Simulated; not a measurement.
A set of 12 reactions (redistribution), with CCSD(T)/CBS values in kJ/mol:

| reaction | ΔE |
| --- | --- |
| `CN[SiH2][AsH2]` + `F[B]([AlH2])[SiH3]` → `CN[SiH3]` + `F[B]([SiH3])[AlH][AsH2]` | -37.7 |
| `C[N](C)[Zn][OH]` + `Cl[CH2][AlH][Cl]` → `[OH][Zn][CH2]Cl` + `C[N](C)[AlH][Cl]` | -73.3 |
| `[NH2][Nb]([OH])(=[S])[Cl]` + `C[SiH2]C(F)F` → `[NH2][Nb]([F])(=[S])[Cl]` + `C[SiH2]C(O)F` | -36.8 |
| `C[O][Al]([NH2])[SH]` + `[CH3][Ta]([NH2])([F])=[S]` → `[CH3][Al]([NH2])[SH]` + `C[O][Ta]([NH2])([F])=[S]` | -33.5 |
| `N[SiH2]O[SiH2]N` + `CB[CH2][AlH2]` → `N[SiH2]B[CH2][AlH2]` + `CO[SiH2]N` | 215.7 |
| `[NH2][Nb]([OH])(=[S])[Cl]` + `C[O][In]([F])[Cl]` → `[NH2][Nb]([OH])([F])=[S]` + `C[O][In]([Cl])[Cl]` | -58.2 |
| `N[SiH2]O[SiH2]N` + `O[SiH2]O` → `N[SiH2]O[SiH3]` + `N[SiH](O)O` | -6.2 |
| `BCC(C)[SiH3]` + `C[SiH](O)[GaH2]` → `O[SiH]([SiH3])[GaH2]` + `BCC(C)C` | 21.5 |
| `C[SiH2][Zn][F]` + `[CH3][Al]([OH])[CH2]Cl` → `C[SiH2][Al]([CH3])[OH]` + `[F][Zn][CH2]Cl` | 55.5 |
| `[NH2][Nb]([OH])(=[S])[Cl]` + `CB[SiH2]N` → `[NH2][Nb]([NH2])(=[S])[Cl]` + `CB[SiH2]O` | 3.8 |
| `C[SiH2][Zn][F]` + `CNBCl` → `CNB[SiH2]C` + `[F][Zn][Cl]` | 16.1 |
| `C[N](C)[Zn][OH]` + `[SiH]O[SiH3]` → `C[N](C)[Zn][O][SiH3]` + `O[SiH]` | -15.1 |

Isolated molecules relaxed with PBE0-D4/def2-TZVP; ΔE leaves out vibrations. CCSD(T)/CBS is the MP2 limit (def2-TZVPP, def2-QZVPP) plus CCSD(T) − MP2 in def2-TZVPP, frozen cores. This one scheme is used for every species. DFT in def2-TZVPP. B3LYP here is the variant with VWN-RPA as its local correlation; programs differ in this. Elements past krypton have def2 core potentials. For As, Ga, In, Nb, Ta outer-core shells are correlated without core-valence functions, which leaves a few kJ/mol of doubt a bond. Scalar relativity is left out up to krypton. One conformer a species, not always the lowest. Close contacts that the SMILES don't draw, and that count in the energies: Al···Cl 2.46 Å in `Cl[CH2][AlH][Cl]`; H···Al 1.86 Å in `N[SiH2]B[CH2][AlH2]`; Cl···Al 2.60 Å in `[CH3][Al]([OH])[CH2]Cl`.

Task: Give the mean, mean absolute and largest difference (level minus CCSD(T)/CBS, kJ/mol) for: PBE-D4, ωB97X-V, B2PLYP, PBE, PBE0, B3LYP, HF/def2-TZVPP, MP2/def2-TZVPP, SCS-MP2/def2-TZVPP, CCSD(T)/def2-TZVPP, MP2/def2-QZVPP, SCS-MP2/def2-QZVPP, HF/CBS(def2), MP2/CBS(def2). (Best estimate.)

Result: Computed: 
```json
{"level": "PBE-D4", "mean": "-2.7", "mean absolute": "8.8", "largest": "-38.5"}
{"level": "ωB97X-V", "mean": "-0.7", "mean absolute": "3.7", "largest": "-11.2"}
{"level": "B2PLYP", "mean": "1.6", "mean absolute": "3.1", "largest": "12.3"}
{"level": "PBE", "mean": "-2.5", "mean absolute": "8.8", "largest": "-33.9"}
{"level": "PBE0", "mean": "-2.0", "mean absolute": "5.7", "largest": "-19.3"}
{"level": "B3LYP", "mean": "1.2", "mean absolute": "4.6", "largest": "17.5"}
{"level": "HF/def2-TZVPP", "mean": "1.7", "mean absolute": "8.7", "largest": "51.6"}
{"level": "MP2/def2-TZVPP", "mean": "2.3", "mean absolute": "3.6", "largest": "9.3"}
{"level": "SCS-MP2/def2-TZVPP", "mean": "1.7", "mean absolute": "3.0", "largest": "11.9"}
{"level": "CCSD(T)/def2-TZVPP", "mean": "-0.8", "mean absolute": "1.6", "largest": "-4.3"}
{"level": "MP2/def2-QZVPP", "mean": "2.8", "mean absolute": "3.5", "largest": "11.0"}
{"level": "SCS-MP2/def2-QZVPP", "mean": "2.2", "mean absolute": "2.9", "largest": "14.5"}
{"level": "HF/CBS(def2)", "mean": "1.7", "mean absolute": "9.2", "largest": "54.1"}
{"level": "MP2/CBS(def2)", "mean": "3.1", "mean absolute": "3.7", "largest": "11.3"}
```

The largest T1 diagnostic in the set is 0.023, for `[NH2][Nb]([OH])([F])=[S]` (customary mark 0.02).

CCSD(T)/CBS is a level of theory with its own doubt, and the functionals carry their triple-zeta basis error, so these figures describe this set and don't rank the functionals.

Wall times of runs on species here (3 to 16 atoms): PBE-D4/def2-TZVPP single point (43 runs), 0.4 to 9.5 s each on 2 to 4 threads, plus one NVIDIA H100 GPU for 2 of the runs; PBE0-D4/def2-TZVPP single point (43 runs), 0.3 to 9.5 s each on 2 to 4 threads, plus one NVIDIA H100 GPU for 2 of the runs; CCSD(T)/def2-QZVPP single point (4 runs), 8.5 to 20 s each on 2 to 4 threads, plus one NVIDIA H100 GPU for 3 of the runs; MP2/def2-QZVPP single point (33 runs), 3.7 to 50 s each on 2 to 4 threads, plus one NVIDIA H100 GPU for 2 of the runs; PBE0-D4/def2-TZVP vibrational analysis (37 runs), 6 s to 5.1 min each on 2 to 4 threads, plus one NVIDIA H100 GPU for 2 of the runs; CCSD(T)/def2-TZVPP single point (37 runs), 1 s to 17 min each on 2 to 4 threads, plus one NVIDIA H100 GPU for 5 of the runs. They ran on various AMD EPYC, Arm Neoverse and Intel Xeon processors (where recorded). Some hosts and some GPUs were shared, so the times are rough. The program was a development build.
